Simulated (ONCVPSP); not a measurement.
PBE ONCV dataset for Al (Z = 13), scalar-relativistic all-electron reference.

```json
{"Element": "Al (Z = 13)", "Generator": "ONCVPSP 4.0.1", "Type": "optimised norm-conserving Vanderbilt (ONCV)", "Functional": "PBE", "Relativity": "scalar-relativistic", "Frozen core": "[Ne]", "Valence charge": "3", "Reference configuration": "3s2 (charge +1)", "Partial waves": "3s: rc 1.95 bohr, ncon 4, nbas 9, qcut 4.3 1/bohr, 2 projectors, debl 1.4 Ha; p scattering state at 0.14 Ha: rc 1.75 bohr, ncon 4, nbas 7, qcut 4.6 1/bohr, 2 projectors, debl 2.6 Ha; d scattering state at 0.16 Ha: rc 1.85 bohr, ncon 5, nbas 8, qcut 6 1/bohr, 2 projectors, debl 3.9 Ha", "Local potential": "polynomial inside 1.50 bohr (lpopt 5, dvloc0 0 Ha)", "Core correction": "none"}
```

In the p channel the program set the typed energies aside and used 0.050, 2.650 Ha.

All-electron outer shells of the reference configuration (PBE, scalar-relativistic, ld1.x):

```json
{"shell": "2p", "level (eV)": "-77.99", "outermost node (bohr)": "–", "outermost maximum (bohr)": "0.43"}
{"shell": "3s", "level (eV)": "-14.81", "outermost node (bohr)": "0.80", "outermost maximum (bohr)": "2.01"}
```

Results:

| Quantity | Value |
| --- | --- |
| Cutoffs needed | 6.1 Ha and 7.9 Ha (the cutoffs (Ha) at which the residual kinetic energy of the hardest occupied pseudo-wave falls to 1 and 0.1 mHa per electron) The cutoffs count occupied waves only; projector 2 of the p channel, the hardest unoccupied one, needs 60 Ha at the loose tolerance. |
| Ghost test | no bound ghost flagged; GHOST(+) flagged for s at 84.3 eV |
| Largest excitation error | +27 meV (all-electron minus pseudo) for 3s1, out of 4 test configurations |

Generation and tests took about 2.2 s on one core of a shared server CPU.
